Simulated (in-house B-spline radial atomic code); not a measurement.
Orbital energies and mean radii along the 15-electron series, configuration 1s2 2s2 2p6 3s2 3p1/2(2) 3p3/2(1). The effective charge is n√(-2ε), a non-relativistic measure. Computed with an all-electron radial atomic-structure program (B-spline basis): Dirac-Hartree-Fock, jj configuration that fills j = l - 1/2 first, finite nuclei.

| ion | Z | energy of 3p1/2 (Eh) | mean radius of 3p1/2 (bohr) | energy of 2p1/2 (Eh) | mean radius of 2p1/2 (bohr) | effective charge of 3p1/2 |
| --- | --- | --- | --- | --- | --- | --- |
| Hg65+ | 80 | -289.5 | 0.15672 | -721.82 | 0.056233 | 72.188 |
| Tl66+ | 81 | ? | ? | ? | ? | ? |
| Pb67+ | 82 | -308.24 | 0.15147 | -768.17 | 0.054223 | 74.487 |
| Bi68+ | 83 | ? | ? | ? | ? | ? |
| Po69+ | 84 | -327.75 | 0.14646 | -816.55 | 0.052295 | 76.808 |

Q: Fill in the row of Tl66+.

A: energy of 3p1/2 (Eh): -298.78; mean radius of 3p1/2 (bohr): 0.15406; energy of 2p1/2 (Eh): -744.75; mean radius of 2p1/2 (bohr): 0.055217; effective charge of 3p1/2: 73.335.

Q: Fill in the row of Bi68+.

A: energy of 3p1/2 (Eh): -317.9; mean radius of 3p1/2 (bohr): 0.14894; energy of 2p1/2 (Eh): -792.1; mean radius of 2p1/2 (bohr): 0.053249; effective charge of 3p1/2: 75.645.

Q: How does the screening of 3p1/2 change?

A: Z less the effective charge goes from 7.81 at Z = 80 to 7.19 at Z = 84; as the effective charge is taken from the energy by the non-relativistic formula, relativistic binding enters this too.

Time and hardware: 5 timed runs behind this took 0.16 to 0.24 s of wall time each (median 0.21 s), on one thread (processor not recorded).
